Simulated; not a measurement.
Program: an electronic-structure code. Geometries: PBE0-D4/def2-TZVP. ΔE: electronic, gas phase. CCSD(T)/CBS is the MP2 limit (def2-TZVPP, def2-QZVPP) plus CCSD(T) − MP2 in def2-TZVPP, frozen cores. Functionals use def2-TZVPP. B3LYP here is the variant with VWN-RPA as its local correlation; programs differ in this. Each species was taken in one conformer, which may not be the lowest.

Reaction (ligand exchange at the Si–N bond): `C=C[SiH2]N[SiH](Cl)Cl` + `S[SiH](Cl)Cl` → `C=C[SiH2]S[SiH](Cl)Cl` + `N[SiH](Cl)Cl`

`C=C[SiH2]N[SiH](Cl)Cl`:

Cartesian coordinates in Å:
```
C 1.263 0.823 1.477
C 1.757 -0.100 0.658
Si 0.909 -0.652 -0.897
N -0.631 0.130 -1.123
Si -2.120 -0.100 -0.343
Cl -2.696 1.583 0.680
Cl -1.901 -1.642 0.972
H 0.317 1.318 1.277
H 1.777 1.125 2.385
H 2.709 -0.563 0.916
H 1.726 -0.286 -2.086
H 0.735 -2.126 -0.877
H -0.612 0.898 -1.782
H -3.234 -0.407 -1.258
```

`S[SiH](Cl)Cl`:

Cartesian coordinates in Å:
```
S -1.610 -0.524 0.322
Si 0.335 0.270 0.094
Cl 0.839 1.033 1.913
Cl 1.682 -1.159 -0.462
H -1.656 -0.960 -0.950
H 0.410 1.341 -0.916
```

`C=C[SiH2]S[SiH](Cl)Cl`:

```xyz
13

C    -0.374    0.581    2.009
C    -1.060   -0.007    1.034
Si   -1.182    0.741   -0.652
S    -0.379   -0.548   -2.188
Si    1.520   -1.024   -1.417
Cl    2.464    0.606   -0.617
Cl    1.442   -2.469    0.028
H     0.152    1.519    1.852
H    -0.298    0.151    3.004
H    -1.555   -0.955    1.234
H    -2.588    0.902   -1.100
H    -0.483    2.048   -0.662
H     2.341   -1.543   -2.525
```

`N[SiH](Cl)Cl`:

```xyz
7

N     0.642   -0.629    0.656
Si   -0.375    0.430   -0.185
Cl    0.803    1.850   -1.057
Cl   -1.483   -0.435   -1.685
H     1.503   -0.950    0.243
H     0.251   -1.311    1.287
H    -1.341    1.045    0.741
```

```
             level  ΔE (kJ/mol)  difference from CCSD(T)/CBS
           PBE0-D4        -18.6                         -7.1
          B3LYP-D4        -11.7                         -0.2
           ωB97X-V        -11.1                          0.4
            B2PLYP         -9.3                          2.2
               PBE        -18.6                         -7.1
            r2SCAN        -14.5                         -3.0
              PBE0        -16.6                         -5.1
     HF/def2-TZVPP         -1.2                         10.3
    MP2/def2-TZVPP        -13.5                         -2.0
SCS-MP2/def2-TZVPP         -8.9                          2.6
   CCSD/def2-TZVPP         -5.3                          6.2
CCSD(T)/def2-TZVPP         -7.8                          3.7
     HF/def2-QZVPP         -0.2                         11.3
    MP2/def2-QZVPP        -15.2                         -3.7
      HF/CBS(def2)          0.0                         11.5
     MP2/CBS(def2)        -17.2                         -5.7
       CCSD(T)/CBS        -11.5                            0
```

Largest T1 diagnostic among the species: 0.011.

In def2-TZVPP, CCSD(T) changes the Hartree–Fock value by −6.7 kJ/mol (the triples alone add −2.5 kJ/mol) and MP2 changes it by −12.3 kJ/mol. The D4 term adds −3.5 kJ/mol with B3LYP and −2.0 kJ/mol with PBE0; it sums over pairs of atoms, weighted by their polarisabilities, and B3LYP, whose exchange is more repulsive, gets the larger term.

CCSD(T)/CBS has its own doubt, a few kJ/mol and more with outer-core shells, so smaller differences from it don't rank the levels.

Wall-clock times of runs on species here (6 to 14 atoms): PBE0-D4/def2-TZVPP single point (4 runs), 2.8 to 5.5 s each on 2 threads, plus one NVIDIA H100 GPU for 2 of the runs; B3LYP-D4/def2-TZVPP single point (4 runs), 3.9 to 6 s each on 2 threads, plus one NVIDIA H100 GPU for 2 of the runs; wB97X-V/def2-TZVPP single point (4 runs), 4.5 to 6.5 s each on 2 threads, plus one NVIDIA H100 GPU for 2 of the runs; MP2/def2-QZVPP single point (4 runs), 3.9 to 14 s each on 2 threads, plus one NVIDIA H100 GPU for 2 of the runs; PBE0-D4/def2-TZVP relaxation (4 runs), 17 to 49 s each on 2 threads, plus one NVIDIA H100 GPU for 2 of the runs; PBE0-D4/def2-TZVP vibrational analysis (2 runs), 68 to 90 s each on 2 threads. The processor was AMD EPYC 7R13 (where recorded). Some hosts and some GPUs were shared, and the program was a development build.
